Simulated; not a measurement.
Basis-set extrapolation for CH9NSSi2, SMILES `CS[SiH2][SiH2]N` (PBE0-D4/def2-TZVP geometry, frozen core, the Gaussian-basis code of the program). Multiplicity 1, RHF reference.

```json
{"": "HF", "def2-TZVPP": "-1073.076705", "def2-QZVPP": "-1073.110798"}
{"": "MP2 correlation", "def2-TZVPP": "-0.821557", "def2-QZVPP": "-0.883711"}
{"": "CCSD(T) correlation", "def2-TZVPP": "-0.928174", "def2-QZVPP": "not run"}
```

Energies in hartree. Use E(X) = E(∞) + A·exp(−7.88·√X) for Hartree–Fock and E(X) = E(∞) + B·X^(−2.97) for correlation, with X = 3 and 4, and add CCSD(T) minus MP2 of the smaller set to the MP2 limit.

**Question.** What is the CCSD(T) energy at the basis-set limit?

**Answer.** HF limit: -1073.110798 + (-0.034093) × 0.13774 = -1073.11549. MP2 limit: -0.883711 + (-0.062154) × 0.74074 = -0.92975. Higher-order term: -0.928174 − (-0.821557) = -0.10662. Total: -1074.15186 hartree, 4.00 eV below CCSD(T)/def2-TZVPP.

Wall-clock times of runs on this molecule (14 atoms): PBE0-D4/def2-TZVPP single point, 2 s; PBE0-D4/def2-TZVP relaxation, 92 s. They ran on one NVIDIA H100 GPU, with 2 threads of AMD EPYC 7R13. The hosts and some GPUs were shared, so the times are rough. The program was a development build.
